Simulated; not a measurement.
Final energies of [MgCl]+ ([Mg+][Cl]) in kcal/mol relative to the state "singlet", each level at its own relaxed geometry (unnamed code in def2-TZVP; correlated levels with the program's default frozen cores; open shells unrestricted; singlets unrestricted at PBE, unrestricted at r2SCAN, unrestricted at B3LYP (VWN5), unrestricted at PBE0, unrestricted at CCSD(T)). These are local relaxations, not a global search.

The multiplicity alone is fixed; the levels may sit in different spatial states of the open shells.

CCSD(T) started from a stationary point reached with PBE0/def2-TZVP, and so inherits that basin.

The structure taken as zero, at frozen-core CCSD(T)/def2-TZVP:

```xyz
2

Mg    -0.6203    -0.6097    -0.6039
Cl     0.6203     0.6097     0.6039
```
Charge +1, spin multiplicity 1.

```
state          ends at CCSD(T) as   PBE  r2SCAN  B3LYP (VWN5)  PBE0  CCSD(T)
-------  ------------------------  ----  ------  ------------  ----  -------
singlet  bonds of the start (C∞v)   0.0     0.0           0.0   0.0      0.0
triplet  bonds of the start (C∞v)  61.9    62.9          58.7  60.7        …
```

Estimate the withheld CCSD(T) energies.


- triplet, CCSD(T): 60.6

Frozen core orbitals: 6, fewer than the noble-gas cores hold.
